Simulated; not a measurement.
All-electron atom: Fm3+ in [Rn] 5f11 (the NIST ground configuration). Calculated with a radial shooting solver on a logarithmic mesh with Libxc functionals: scalar-relativistic Kohn-Sham, PBE, spin-polarised, spherical densities, finite nucleus; open shells are filled with parallel spins first (spin-orbit coupling, left out, can overturn this in heavy ions); Fermi nuclear charge, rms radius 5.89 fm (estimated from 0.836 A^(1/3) + 0.57 fm).

Local quantities along the radius. ELF = 1/(1 + alpha^2) is the electron localisation function; alpha = (tau - tau_W)/tau_unif compares the Pauli kinetic energy density with that of the uniform gas (summed over spins); 4 pi r^2 rho is in e/bohr; s = |grad rho|/(2 (3 pi^2)^(1/3) rho^(4/3)) is the reduced gradient. tau is taken from the large components.

| r (bohr) | ELF | alpha | 4 pi r^2 rho | s |
|---|---|---|---|---|
| 0.001207 | 1.000 | 0.02222 | 43.10 | 0.8751 |
| 0.00161 | 0.999 | 0.02753 | 58.97 | 0.7878 |
| 0.002165 | 0.999 | 0.03612 | 79.00 | 0.7267 |
| 0.002887 | 0.997 | 0.05015 | 101.1 | 0.6929 |
| 0.003882 | 0.994 | 0.07636 | 123.6 | 0.6831 |
| 0.005177 | 0.984 | 0.1270 | 141.0 | 0.6972 |
| 0.00696 | 0.945 | 0.2405 | 148.9 | 0.7313 |
| 0.009284 | 0.805 | 0.4925 | 144.2 | 0.7621 |
| 0.01248 | 0.500 | 0.9996 | 132.6 | 0.7178 |
| 0.01665 | 0.336 | 1.406 | 130.3 | 0.5168 |
| 0.02238 | 0.464 | 1.075 | 152.6 | 0.3083 |
| 0.02985 | 0.696 | 0.6605 | 188.5 | 0.3018 |
| 0.04014 | 0.729 | 0.6094 | 200.3 | 0.4132 |
| 0.05353 | 0.487 | 1.027 | 173.2 | 0.4710 |
| 0.07197 | 0.368 | 1.310 | 162.4 | 0.2692 |
| 0.09599 | 0.636 | 0.7565 | 192.9 | 0.2217 |
| 0.1291 | 0.642 | 0.7473 | 178.0 | 0.3996 |
| 0.1721 | 0.325 | 1.441 | 129.0 | 0.3423 |
| 0.2314 | 0.585 | 0.8416 | 143.1 | 0.1671 |
| 0.3087 | 0.690 | 0.6700 | 127.6 | 0.3939 |
| 0.415 | 0.328 | 1.430 | 65.34 | 0.5151 |
| 0.5535 | 0.509 | 0.9821 | 52.04 | 0.2453 |
| 0.7442 | 0.606 | 0.8056 | 43.33 | 0.4025 |
| 0.9925 | 0.448 | 1.111 | 25.88 | 0.4945 |
| 1.334 | 0.515 | 0.9701 | 14.84 | 0.5690 |
| 1.78 | 0.504 | 0.9915 | 6.631 | 0.9365 |
| 2.393 | 0.211 | 1.937 | 1.592 | 1.936 |
| 3.192 | 0.018 | 7.314 | 0.1884 | 4.854 |
| 4.291 | 0.000 | 64.34 | 0.007867 | 17.06 |

On this mesh the ELF has minima near r = 0.017, 0.062, 0.17, 0.48, 0.99 bohr, which separate the shells, and maxima near 0.034 (0.75), 0.11 (0.70), 0.27 (0.70), 0.64 (0.63), 1.5 (0.54).

The calculation behind this needed 0.44 s of wall time on one thread (processor not recorded).
